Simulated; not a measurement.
Charge is removed step by step from the 7s1/2 level of neutral copernicium, starting from [Rn] 5f14 6d10 7s2. Method: Dirac Kohn-Sham, PBE, spin-unpolarised, spherical densities, point nucleus; computed with a radial shooting solver on a logarithmic mesh with Libxc functionals.

removed (e)	E - E(0) (eV)	eigenvalue (eV)	E minus straight line (eV)
0	0.000	-9.502	0.000
0.25	2.629	-11.538	-0.785
0.5	5.773	-13.625	-1.054
0.75	9.445	-15.757	-0.796
1	13.655	-17.932	0.000

Removing the whole electron costs 13.655 eV by Delta-SCF, against 9.502 eV from minus the eigenvalue at the starting occupation. Slater's transition state (half an electron removed) gives 13.625 eV. Integrating minus the eigenvalue over the occupation (Janak's theorem) gives 13.655 eV. The mean slope of the eigenvalue, de/dn, is 8.43 eV per electron.

Time and hardware: 5 timed runs behind this needed 0.24 to 0.26 s of wall time each (median 0.25 s), on one thread (processor not recorded).
